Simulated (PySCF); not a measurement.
C$_{2}$H$_{7}$AlCl$_{2}$O (SMILES COC.[Cl][AlH][Cl]), singlet, geometry from GFN2-xTB (such geometries of metal compounds can be far from the true shape); CASSCF(4,5)/STO-3G (PySCF).

Here is a job for PySCF.
```python
from pyscf import gto, scf, mcscf
import numpy

mol = gto.Mole()
mol.atom = '''
    Al    0.032855   -0.811361    0.037464
    H     1.064254   -1.702085   -0.665856
    Cl    0.319207   -0.558790    2.055794
    Cl   -1.863331   -0.871009   -0.744295
    C     2.009504    1.056260   -1.289407
    O     0.741656    0.890562   -0.693346
    C     0.037588    2.103980   -0.518275
    H     2.641319    1.707111   -0.678345
    H     2.457426    0.066101   -1.350180
    H     1.908826    1.477338   -2.293984
    H    -0.152224    2.579071   -1.485284
    H     0.599281    2.786626    0.125734
    H    -0.911671    1.854176   -0.041739
'''
mol.basis = 'sto-3g'
mol.charge = 0
mol.spin = 0
mol.verbose = 4
mol.build()

mf = scf.RHF(mol)
mf.kernel()
mc = mcscf.CASSCF(mf, 5, 4)
mc.fix_spin_(ss=0.0)
mc.conv_tol = 1e-5
mc.kernel()
occ = numpy.linalg.eigvalsh(mc.fcisolver.make_rdm1(mc.ci, mc.ncas, mc.nelecas))[::-1]
ss = mc.fcisolver.spin_square(mc.ci, mc.ncas, mc.nelecas)[0]
print('natural occupations', occ.round(4), ' <S^2>', round(ss, 4))
```

It wrote (shortened):

```
PySCF version 2.14.0

[INPUT] verbose = 4
[INPUT] num. atoms = 13
[INPUT] num. electrons = 74
[INPUT] charge = 0
[INPUT] spin (= nelec alpha-beta = 2S) = 0
[INPUT] symmetry False subgroup None
[INPUT] Mole.unit = angstrom
[INPUT] Symbol           X                Y                Z      unit          X                Y                Z       unit  Magmom
[...]
nuclear repulsion = 450.12777107784
number of shells = 31
number of NR pGTOs = 147
number of NR cGTOs = 49
basis = sto-3g
ecp = {}

******** <class 'pyscf.scf.hf.RHF'> ********
method = RHF
initial guess = minao
damping factor = 0
level_shift factor = 0
DIIS = <class 'pyscf.scf.diis.CDIIS'>
diis_start_cycle = 1
diis_space = 8
diis_damp = 0
SCF conv_tol = 1e-09
SCF conv_tol_grad = None
SCF max_cycles = 50
direct_scf = True
direct_scf_tol = 1e-13
Set gradient conv threshold to 3.16228e-05
Initial guess from minao.
init E= -1301.00651996446
[...]
cycle= 1 E= -1301.06267887078  delta_E= -0.0562  |g|= 0.407  |ddm|= 3.98
[...]
cycle= 2 E= -1301.13182125032  delta_E= -0.0691  |g|= 0.107  |ddm|= 0.749
[...]
cycle= 3 E= -1301.13566879109  delta_E= -0.00385  |g|= 0.0261  |ddm|= 0.156
[...]
cycle= 4 E= -1301.13604999015  delta_E= -0.000381  |g|= 0.00443  |ddm|= 0.0578
[...]
cycle= 5 E= -1301.13606092881  delta_E= -1.09e-05  |g|= 0.000978  |ddm|= 0.0102
[...]
cycle= 6 E= -1301.13606153711  delta_E= -6.08e-07  |g|= 0.00015  |ddm|= 0.00242
[...]
cycle= 7 E= -1301.13606155225  delta_E= -1.51e-08  |g|= 2.01e-05  |ddm|= 0.000412
[...]
cycle= 8 E= -1301.1360615525  delta_E= -2.49e-10  |g|= 3.91e-06  |ddm|= 5.08e-05
[...]
Extra cycle  E= -1301.13606155252  delta_E= -1.55e-11  |g|= 1.31e-06  |ddm|= 8.92e-06
converged SCF energy = -1301.13606155252

******** <class 'pyscf.mcscf.mc1step.CASSCF'> ********
CAS (2e+2e, 5o), ncore = 35, nvir = 9
max_cycle_macro = 50
max_cycle_micro = 4
conv_tol = 1e-05
conv_tol_grad = None
orbital rotation max_stepsize = 0.02
orbital rotation threshold for CI restart = 0.01
augmented hessian ah_max_cycle = 30
augmented hessian ah_conv_tol = 1e-12
augmented hessian ah_linear dependence = 1e-14
augmented hessian ah_level shift = 1e-08
augmented hessian ah_start_tol = 2.5
augmented hessian ah_start_cycle = 3
augmented hessian ah_grad_trust_region = 3
kf_trust_region = 3
kf_interval = 4
ci_response_space = 4
ci_grad_trust_region = 3
with_dep4 0
natorb = False
canonicalization = True
sorting_mo_energy = False
ao2mo_level = 2
internal_rotation = False
[...]
CASCI E = -1301.13671707368  S^2 = 0.0000000
[...]
macro iter  11 (  7 JK    2 micro), CASSCF E = -1301.15248682878  dE = -2.55963756e-04  S^2 = 0.0000000
               |grad[o]|=0.00191  |grad[c]|=0.0018  |ddm|=0.0035  |maxRot[o]|=0.0698
macro iter  12 (  7 JK    2 micro), CASSCF E = -1301.15282407824  dE = -3.37249467e-04  S^2 = 0.0000000
               |grad[o]|=0.00248  |grad[c]|=0.0026  |ddm|=0.00412  |maxRot[o]|=0.0698
macro iter  13 ( 21 JK    4 micro), CASSCF E = -1301.15371346943  dE = -8.89391184e-04  S^2 = 0.0000000
               |grad[o]|=0.00336  |grad[c]|=0.00827  |ddm|=0.0227  |maxRot[o]|= 0.19
macro iter  14 ( 21 JK    4 micro), CASSCF E = -1301.15676406944  dE = -3.05060001e-03  S^2 = 0.0000000
               |grad[o]|=0.00485  |grad[c]|=0.0456  |ddm|=0.0126  |maxRot[o]|=0.258
macro iter  15 ( 21 JK    4 micro), CASSCF E = -1301.16325211202  dE = -6.48804258e-03  S^2 = 0.0000000
               |grad[o]|=0.00952  |grad[c]|=0.0222  |ddm|=0.0126  |maxRot[o]|=0.183
macro iter  16 ( 21 JK    4 micro), CASSCF E = -1301.16746735955  dE = -4.21524753e-03  S^2 = 0.0000000
               |grad[o]|=0.0167  |grad[c]|=0.0147  |ddm|=0.00658  |maxRot[o]|=0.159
macro iter  17 ( 19 JK    4 micro), CASSCF E = -1301.16912913506  dE = -1.66177550e-03  S^2 = 0.0000000
               |grad[o]|=0.0131  |grad[c]|=0.0172  |ddm|=0.0035  |maxRot[o]|= 0.14
macro iter  18 ( 15 JK    4 micro), CASSCF E = -1301.16944386166  dE = -3.14726599e-04  S^2 = 0.0000000
               |grad[o]|=0.0058  |grad[c]|=0.00718  |ddm|=0.00208  |maxRot[o]|=0.0272
macro iter  19 (  7 JK    2 micro), CASSCF E = -1301.16959722139  dE = -1.53359733e-04  S^2 = 0.0000000
               |grad[o]|=0.00341  |grad[c]|=0.00196  |ddm|=0.000711  |maxRot[o]|=0.0232
macro iter  20 ( 10 JK    2 micro), CASSCF E = -1301.16964940980  dE = -5.21884103e-05  S^2 = 0.0000000
               |grad[o]|=0.00181  |grad[c]|=0.000886  |ddm|=0.000498  |maxRot[o]|=0.0182
macro iter  21 (  5 JK    1 micro), CASSCF E = -1301.16965653386  dE = -7.12405790e-06  S^2 = 0.0000000
               |grad[o]|=0.000742  |grad[c]|=0.000907  |ddm|=0.000188  |maxRot[o]|=0.00829
1-step CASSCF converged in  21 macro (265 JK  54 micro) steps
CASSCF canonicalization
Density matrix diagonal elements [1.97915396 1.97535422 0.01303877 0.01374436 0.01870868]
CASSCF energy = -1301.16965653386
CASCI E = -1301.16965653386  E(CI) = -4.41090190687214  S^2 = 0.0000000
natural occupations [1.9796e+00 1.9753e+00 2.3900e-02 2.0600e-02 5.0000e-04]  <S^2> 0.0
```
